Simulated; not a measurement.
Results of a calculation; reference values are marked as such.
Species: the californium ion Cf54+. Configuration: [Kr] 4d8. Level of theory: Dirac Kohn-Sham, PBE, spin-unpolarised, spherical densities, finite nucleus; open shells fill j = l - 1/2 first; Fermi nuclear charge, rms radius 5.84 fm (estimated from 0.836 A^(1/3) + 0.57 fm) (a radial shooting solver on a logarithmic mesh with Libxc functionals).

Normalised radial functions P(r) = r R(r) (large component), r in bohr:

r	4d3/2	4d5/2
0.001499	0.0006	0.0002
0.001905	0.0011	0.0003
0.002422	0.0018	0.0006
0.003055	0.0031	0.0012
0.003883	0.0053	0.0024
0.004936	0.0091	0.0047
0.006275	0.0159	0.0091
0.007914	0.0272	0.0170
0.01006	0.0473	0.0319
0.01279	0.0816	0.0589
0.01626	0.1389	0.1062
0.02067	0.2313	0.1859
0.02607	0.3676	0.3080
0.03314	0.5687	0.4953
0.04212	0.8293	0.7482
0.05355	1.1147	1.0406
0.06753	1.3308	1.2857
0.08585	1.3467	1.3587
0.1091	0.9838	1.0708
0.1387	0.1681	0.3187
0.1764	-0.9291	-0.7653
0.2224	-1.8364	-1.7263
0.2828	-2.1424	-2.1281
0.3595	-1.6946	-1.7527
0.457	-0.9077	-0.9748
0.5763	-0.3248	-0.3622
0.7326	-0.0655	-0.0763
0.9314	-0.0067	-0.0082

4d3/2: eigenvalue -3385.8 eV, 1 radial node at r = 0.144 bohr, <r> = 0.282 bohr, 90 % of the charge inside 0.413 bohr. 4d5/2: eigenvalue -3306.5 eV, 1 radial node at r = 0.150 bohr, <r> = 0.290 bohr, 90 % of the charge inside 0.423 bohr.

Cost: the calculation behind this took 0.08 s (wall time) on one thread (processor not recorded).
